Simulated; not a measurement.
`C=CCB(F)F` and `CB(F)F` differ in one atom or group.

PBE0-D4/def2-TZVP geometries, multiplicity 1. Each molecule was computed in one conformer, which needn't be the lowest.

```csv
property,`C=CCB(F)F`
HOMO energy (B3LYP/def2-TZVPP) / eV,-7.35
LUMO energy (PBE/def2-TZVPP) / eV,-0.85
LUMO energy (B3LYP/def2-TZVPP) / eV,-0.07
HOMO energy (PBE0/def2-TZVPP) / eV,-7.58
HOMO energy (ωB97M-V/def2-TZVPP) / eV,-9.83
LUMO energy (ωB97M-V/def2-TZVPP) / eV,2.00
```

(1) What does the change do to each property? (An estimate is asked.)

Results:

(1) Computed: 
| property | `CB(F)F` | shift |
| --- | --- | --- |
| HOMO energy (B3LYP/def2-TZVPP) / eV | -10.03 | -2.68 |
| LUMO energy (PBE/def2-TZVPP) / eV | -0.70 | 0.15 |
| LUMO energy (B3LYP/def2-TZVPP) / eV | 0.07 | 0.14 |
| HOMO energy (PBE0/def2-TZVPP) / eV | -10.26 | -2.68 |
| HOMO energy (ωB97M-V/def2-TZVPP) / eV | -12.64 | -2.81 |
| LUMO energy (ωB97M-V/def2-TZVPP) / eV | 1.92 | -0.08 |

With PBE0 the HOMO falls by 2.68 eV and the LUMO rises by 0.19 eV, so the gap widens by about 2.87 eV. PBE moves the HOMO by -2.18 eV and ωB97M-V by -2.81 eV.

B3LYP here is the variant with VWN-RPA as its local correlation; programs differ in this.

Positive LUMOs are unbound, so they and the gaps depend on the basis.

Wall-clock times of runs on species here (7 to 11 atoms): PBE0-D4/def2-TZVPP single point (2 runs), 1.1 to 1.4 s each; PBE0-D4/def2-TZVP vibrational analysis (2 runs), 33 to 80 s each. They ran on 4 threads of AMD EPYC 9R45 or Arm Neoverse V1. The hosts were shared, so the times are rough. The program was a development build.
